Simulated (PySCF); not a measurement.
This PySCF input asks for the NMR shieldings of `C=Cc1cccc(Br)c1`, C₈H₇Br; the geometry comes from GFN2-xTB.

```python
import basis_set_exchange as bse
import numpy as np
from pyscf import gto, dft
from pyscf.prop import nmr

atoms = """
C     2.720079    0.779626   -0.421986
C     1.913789   -0.252217   -0.204351
C     0.466059   -0.208558   -0.032511
C    -0.225744   -1.401715    0.188357
C    -1.597409   -1.412168    0.355868
C    -2.317996   -0.231243    0.307769
C    -1.632287    0.951369    0.088918
Br   -2.609266    2.591349    0.019341
C    -0.262942    0.980345   -0.080026
H     2.366840    1.793717   -0.495309
H     3.781681    0.643970   -0.537524
H     2.337799   -1.247091   -0.142594
H     0.323799   -2.331017    0.228541
H    -2.114924   -2.344236    0.525902
H    -3.388775   -0.226499    0.437184
H     0.231698    1.923311   -0.248989
"""
names = dict.fromkeys(["C", "Br", "H"], "pcSseg-1")
basis = {el: gto.basis.parse(bse.get_basis(n, elements=[el], fmt="nwchem")) for el, n in names.items()}
mol = gto.M(atom=atoms, basis=basis, charge=0, verbose=0)
mf = dft.RKS(mol, xc="PBE0")
mf.grids.level = 2
mf.grids.alignment = dft.numint.BLKSIZE   # the property module wants whole blocks of grid points
mf.conv_tol = 1e-9
mf.kernel()

calc = nmr.RKS(mf)   # GIAO
C = mf.mo_coeff
Co = C[:, mf.mo_occ > 0]
resp = mf.gen_response(singlet=True, hermi=2)
def vind(x):   # induced exchange potential for any number of trial vectors
    d = np.einsum("pi,xij,qj->xpq", C, 2 * x.reshape(-1, C.shape[1], Co.shape[1]), Co, optimize=True)
    return np.einsum("xpq,pi,qj->xij", resp(d - d.transpose(0, 2, 1)), C, Co, optimize=True).ravel()
mo1, _ = nmr.rhf.solve_mo1(calc, with_cphf=vind)
sigma = calc.kernel(mo1)
for i, s in enumerate(sigma):   # ppm
    w = np.linalg.eigvalsh((s + s.T) / 2)
    print("%2d %-2s iso %8.1f  s11 %8.1f  s22 %8.1f  s33 %8.1f" % (i, mol.atom_pure_symbol(i), w.mean(), *w))
```

Q: Give the expected output.

A: 
```
 0 C  iso     66.5  s11    -45.0  s22     71.7  s33    172.8
 1 C  iso     43.4  s11    -69.4  s22     57.5  s33    142.1
 2 C  iso     43.5  s11    -49.3  s22      9.4  s33    170.3
 3 C  iso     52.6  s11    -45.2  s22     39.4  s33    163.5
 4 C  iso     51.5  s11    -57.3  s22     39.5  s33    172.4
 5 C  iso     49.7  s11    -50.0  s22     45.1  s33    153.9
 6 C  iso     41.2  s11    -52.6  s22     57.3  s33    118.9
 7 Br iso   1993.9  s11   1479.2  s22   1566.8  s33   2935.7
 8 C  iso     55.2  s11    -41.2  s22     48.4  s33    158.4
 9 H  iso     25.4  s11     22.8  s22     23.7  s33     29.6
10 H  iso     26.0  s11     24.2  s22     24.5  s33     29.3
11 H  iso     24.9  s11     22.2  s22     23.9  s33     28.8
12 H  iso     24.5  s11     21.2  s22     24.6  s33     27.8
13 H  iso     24.2  s11     20.8  s22     24.9  s33     26.9
14 H  iso     24.1  s11     19.4  s22     23.1  s33     29.9
15 H  iso     23.5  s11     17.5  s22     21.7  s33     31.4
```

These numbers come from an equivalent density-fitted implementation of the same equations, which agrees with the script to about 0.01 ppm for H and up to a few tenths of a ppm for heavy atoms, so last digits may differ.

Relativistic effects, spin–orbit coupling among them, are left out; they matter for Br and for the light atoms bonded to it.

Size and cost of the density-fitted run: 212 basis functions, 77 s wall time on 1 thread of an Arm Neoverse N1, shared host; peak memory 1 GiB.
